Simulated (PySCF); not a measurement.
Compound: C4H7Al.
Atom-mapped SMILES: `[AlH2:1][C@@H:2]1[C@H:3]2[CH2:4][C@@H:5]12` (hydrogens: H6, H7 on Al1; H8 on C2; H9 on C3; H10, H11 on C4; H12 on C5)

A GFN2-xTB structure with every atom displaced at random (by about 0.01 Å) was refined with PBE0-D3(BJ)/def2-SVP geometry optimisation, gas phase in PySCF. Values at the start:

```csv
coordinate,start
Al1–C2,2.000 Å
Al1–H6,1.511 Å
C2–C3,1.534 Å
C2–H8,1.093 Å
C3–C4,1.471 Å
C3–C5,1.477 Å
C3–H9,1.039 Å
C4–H10,1.110 Å
C4–H11,1.103 Å
Al1–C2–C3,119.3°
C2–C3–C4,95.3°
C2–C3–C5,60.3°
C3–C2–C5,58.0°
C3–C4–C5,60.5°
C4–C3–C5,59.4°
Al1–C2–C3–C4,-158°
C2–C3–C4–C5,51°
C2–C3–C5–C4,-117°
C3–C4–C5–C2,-52°
```

Task: How do these coordinates change at the PBE0-D3(BJ)/def2-SVP level?

Result: 
```
  coordinate  PBE0-D3(BJ)/def2-SVP (Å or °)  change
      Al1–H6                          1.591  +0.080
       C3–H9                          1.090  +0.051
      Al1–C2                          1.952  -0.048
       C2–C3                          1.509  -0.025
       C3–C4                          1.494  +0.023
      C4–H10                          1.097  -0.013
       C3–C5                          1.464  -0.013
       C2–H8                          1.105  +0.012
      C4–H11                          1.101  -0.002
    C2–C3–C4                           98.7    +3.4
    C3–C4–C5                           58.7    -1.8
    C4–C3–C5                           60.6    +1.2
    C2–C3–C5                           61.0    +0.7
   Al1–C2–C3                          119.7    +0.4
    C3–C2–C5                           58.0     0.0
 C2–C3–C5–C4                           -121      -4
 C3–C4–C5–C2                            -50      +2
 C2–C3–C4–C5                             50      -1
Al1–C2–C3–C4                           -157      +1
```

The energy falls by 19.9 kJ/mol over 7 energy and gradient evaluations, the largest force component goes from 0.0458 to 3.3e-04 Eh/bohr, and the atoms move by 0.054 Å rms after alignment. The bond that changes most is Al1–H6 (ends: aluminium bonded to C and 2 H; Al–H hydrogen), which lengthens by 0.080 Å. Bonds longer at the end by more than 0.005 Å: 7 of 13; shorter: 4. Rotational constants go from 15022, 2187, 2177 to 15112, 2212, 2207 MHz.

The run used 109 basis functions and 45 SCF cycles in all. Time: 15 s; peak memory 0.47 GiB. Hardware: AMD EPYC 9R45, one thread, no GPU, shared host with 96 logical CPUs at a one-minute load of 33.

Stationary, but not proved a minimum. The numbers are those of one conformer.
